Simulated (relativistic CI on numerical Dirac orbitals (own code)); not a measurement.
## Sensitivity of the levels of Lv72+ to α and to the nuclear radius

These numbers are calculated, not measured: Dirac-Coulomb-Breit CI, separate exchange-only KLI orbitals for each configuration, derivatives by finite differences, unscaled Slater integrals, QED left out (own radial code, finite nucleus).

CI space (outside the closed core [Ar] 3d10): 4s2 4p6 4d8, 4s2 4p6 4d7 4f, 4s2 4p5 4d9, 4s2 4p4 4d10, 4s2 4p5 4d8 4f, 4s 4p6 4d9, 4s 4p6 4d8 4f, 4p6 4d10. Levels of other configurations are missing.

With x = (α/α₀)² − 1 an excitation energy changes as ω = ω₀ + qx; K = 2q/ω₀ is the relative enhancement. Terms are leading LS components, so labels can repeat. The field-shift factor is F = δν/δ⟨r²⟩ for the transition from the lowest level.

Lowest level 4s2 4p6 4d8 3F_4.

```csv
Level,ω₀ (cm⁻¹),q (cm⁻¹),F (GHz/fm²)
4s2 4p6 4d8 1D_2,53857,3069,-3.14
4s2 4p6 4d8 1S_0,186372,10230,9.81
4s2 4p6 4d8 3F_3,1449572,1.545e+06,592
4s2 4p6 4d8 3P_2,1508917,1.547e+06,594
4s2 4p6 4d8 3P_1,1537012,1.551e+06,601
4s2 4p6 4d8 1G_4,1537484,1.541e+06,600
4s2 4p6 4d8 3F_2,2945640,3.094e+06,1180
4s2 4p6 4d8 3P_0,3093668,3.097e+06,1200
4s2 4p6 4d7 4f 3G°_4,3178020,19490,803
4s2 4p6 4d7 4f 3H°_5,3206401,23900,808
4s2 4p6 4d7 4f 3F°_3,3219656,27800,809
4s2 4p6 4d7 4f 3P°_2,3221126,22930,806
4s2 4p6 4d7 4f 3H°_6,3234353,12680,806
4s2 4p6 4d7 4f 3I°_7,3236983,5565,808
4s2 4p6 4d7 4f 3F°_2,3237182,25910,803
4s2 4p6 4d7 4f 3D°_1,3263618,28260,792
4s2 4p6 4d7 4f 3G°_4,3277965,21830,801
4s2 4p6 4d7 4f 3G°_3,3300947,24950,812
4s2 4p6 4d7 4f 3P°_0,3332703,28180,814
4s2 4p6 4d7 4f 3F°_3,3376665,28930,818
4s2 4p6 4d7 4f 3H°_5,3381222,20500,819
4s2 4p6 4d7 4f 3D°_1,3401307,35500,811
4s2 4p6 4d7 4f 3G°_4,3412432,28020,819
```

At this charge energies of transitions that change n are usually good to better than 1 %, and those within a shell (Δn = 0) to a few per cent.

Which transition from the lowest level has the largest |K|?

4s2 4p6 4d8 3F_3 at 1449572 cm⁻¹, K = 2.13.
